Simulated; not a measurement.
Program: an electronic-structure code.

Input file:

```yaml
crystal:
  periodic: [false, false, false]
  atoms:
    - { symbol: B, position_ang: [-0.056849, -0.209628, 0.260072] }
    - { symbol: Cl, position_ang: [0.162954, 0.802252, 1.786468] }
    - { symbol: F, position_ang: [1.042274, -0.242352, -0.524341] }
    - { symbol: Cl, position_ang: [-1.608346, 0.15383, -0.668696] }
    - { symbol: "N", position_ang: [-0.230528, -1.746245, 0.791386] }
    - { symbol: H, position_ang: [-0.367103, -2.367565, 0.007222] }
    - { symbol: H, position_ang: [0.597487, -2.030576, 1.294582] }
    - { symbol: H, position_ang: [-1.024687, -1.827017, 1.407708] }
basis:
  gaussian: { orbitals: def2-SVP }
hamiltonian:
  xc: hf
neb:
  order_check: false
  images: 7
  f_tol: 0.05
  max_iterations: 8
  optimiser: lbfgs
  climbing: immediate
  final_atoms:
    - { symbol: H, position_ang: [-0.43498341, -0.49261796, 2.3636867] }
    - { symbol: H, position_ang: [0.76081723, -2.25470056, 0.65889744] }
    - { symbol: H, position_ang: [-0.8961372, -2.39070883, 0.38623823] }
    - { symbol: "N", position_ang: [-0.07304315, -1.83153897, 0.30275629] }
    - { symbol: Cl, position_ang: [-1.44576153, -0.07589251, -1.33699074] }
    - { symbol: F, position_ang: [1.14810895, -0.11793862, -0.7325168] }
    - { symbol: Cl, position_ang: [-0.54042772, 0.41693079, 3.24857423] }
    - { symbol: B, position_ang: [-0.00337117, -0.72083434, -0.53624436] }
  initial_path: idpp
```

Command:

```bash
$ dft run input.yaml --threads 1 --pin off --max-ram 2048MiB --backend cpu --events-out ev --progress --plain --runs-dir out
```

What does the program answer?

The input was rejected before any iteration.

```
Error: 8 input errors — fix all and re-run
  1. invalid value for `neb.final_atoms`: atom 0 is H but atom 0 of crystal.atoms is B — the final endpoint must list the same atoms in the same order
  2. invalid value for `neb.final_atoms`: atom 1 is H but atom 1 of crystal.atoms is Cl — the final endpoint must list the same atoms in the same order
  3. invalid value for `neb.final_atoms`: atom 2 is H but atom 2 of crystal.atoms is F — the final endpoint must list the same atoms in the same order
  4. invalid value for `neb.final_atoms`: atom 3 is N but atom 3 of crystal.atoms is Cl — the final endpoint must list the same atoms in the same order
  5. invalid value for `neb.final_atoms`: atom 4 is Cl but atom 4 of crystal.atoms is N — the final endpoint must list the same atoms in the same order
  6. invalid value for `neb.final_atoms`: atom 5 is F but atom 5 of crystal.atoms is H — the final endpoint must list the same atoms in the same order
  7. invalid value for `neb.final_atoms`: atom 6 is Cl but atom 6 of crystal.atoms is H — the final endpoint must list the same atoms in the same order
  8. invalid value for `neb.final_atoms`: atom 7 is B but atom 7 of crystal.atoms is H — the final endpoint must list the same atoms in the same order
```

Cost: the run behind this (8 atoms in its input) lasted 0.02 s of wall time on one thread of Arm Neoverse V1. The host was shared, so the time is rough. The program was a development build.
